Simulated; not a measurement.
A set of 12 reactions (hydrogenolysis), with CCSD(T)/CBS values in kJ/mol:

```tsv
reaction	ΔE
`CB(C)Cl` + H₂ → `CBC` + HCl	86.7
`N#CCOCF` + H₂ → `COCF` + `C#N`	-47.2
`OB(O)c1cccs1` + H₂ → `c1ccsc1` + `OBO`	9.9
`F[SiH2][SbH2]` + H₂ → `[SbH3]` + `F[SiH3]`	10.8
`F[SiH2]C[SiH3]` + H₂ → `C[SiH2]F` + SiH₄	-18.2
`CO[SiH2]S` + H₂ → `CO[SiH3]` + H₂S	45.2
`C=[C](F)[AlH][OH]` + H₂ → `[OH][AlH2]` + `C=CF`	-10.5
`C[NH][Ga]([F])[F]` + H₂ → `[F][GaH][F]` + CH₃NH₂	17.6
`[F][In]([SH])[Br]` + H₂ → `[F][InH][SH]` + HBr	105.2
`CC[O][Ga]([F])[Cl]` + H₂ → `[F][GaH][Cl]` + `CCO`	28.6
`[GaH2][CH2][GeH3]` + H₂ → `[GaH3]` + `[CH3][GeH3]`	-12.9
`C=NC(F)[SiH2]N` + H₂ → `C=NCF` + `N[SiH3]`	-27.3
```

Program: an electronic-structure code. Geometries: PBE0-D4/def2-TZVP. ΔE: electronic, gas phase. CCSD(T)/CBS adds triple-zeta CCSD(T) − MP2 to the extrapolated MP2 energy (def2 sets, frozen cores). This one scheme is used for every species. Functionals use def2-TZVPP. B3LYP here is the variant with VWN-RPA as its local correlation; programs differ in this. Elements past krypton have def2 core potentials. For Br, Ga, Ge, In, Sb outer-core shells are correlated without core-valence functions, which leaves a few kJ/mol of doubt a bond. Scalar relativity is left out up to krypton. Each species was taken in one conformer, which may not be the lowest.

(1) Give the mean, mean absolute and largest difference (level minus CCSD(T)/CBS, kJ/mol) for: r2SCAN-D4, PBE0-D4, B3LYP-D4, ωB97X-V, r2SCAN, PBE0, B3LYP, MP2/def2-TZVPP, CCSD(T)/def2-TZVPP, HF/def2-QZVPP, SCS-MP2/def2-QZVPP, HF/CBS(def2), MP2/CBS(def2), CCSD/CBS(def2). (Estimate.)

The largest T1 diagnostic in the set is 0.016, for `[F][InH][SH]` (customary mark 0.02).

CCSD(T)/CBS is a level of theory with its own doubt, and the functionals carry their triple-zeta basis error, so these figures describe this set and don't rank the functionals.

## Answers

(1) The calculation gave: 
```
             level   mean  mean absolute  largest
         r2SCAN-D4    1.9            4.4      7.6
           PBE0-D4   -2.2            4.6    -10.4
          B3LYP-D4   -2.4            3.6    -10.8
           ωB97X-V   -4.7            5.3    -13.0
            r2SCAN    0.2            4.0     -8.7
              PBE0   -7.6            8.2    -17.3
             B3LYP  -12.3           12.3    -21.2
    MP2/def2-TZVPP    4.1            4.4     10.4
CCSD(T)/def2-TZVPP   -3.0            3.7     -9.8
     HF/def2-QZVPP  -24.1           24.1    -37.1
SCS-MP2/def2-QZVPP   -1.1            2.4     -5.6
      HF/CBS(def2)  -24.2           24.2    -37.2
     MP2/CBS(def2)    7.1            7.1      9.9
    CCSD/CBS(def2)   -4.9            4.9     -6.5
```

Wall-clock times of runs on species here (2 to 13 atoms): PBE0-D4/def2-TZVPP single point (37 runs), 0.05 to 4.9 s each on 2 to 4 threads, plus one NVIDIA H100 GPU for 3 of the runs; wB97X-V/def2-TZVPP single point (37 runs), 0.15 to 8.6 s each on 2 to 4 threads, plus one NVIDIA H100 GPU for 3 of the runs; PBE0-D4/def2-TZVP relaxation (37 runs), 0.15 to 58 s each on 2 to 4 threads, plus one NVIDIA H100 GPU for 4 of the runs; PBE0-D4/def2-TZVP vibrational analysis (32 runs), 0.15 s to 2.1 min each on 2 to 4 threads, plus one NVIDIA H100 GPU for 2 of the runs. They ran on various AMD EPYC, Arm Neoverse and Intel Xeon processors (where recorded). Some hosts and some GPUs were shared, and the program was a development build.
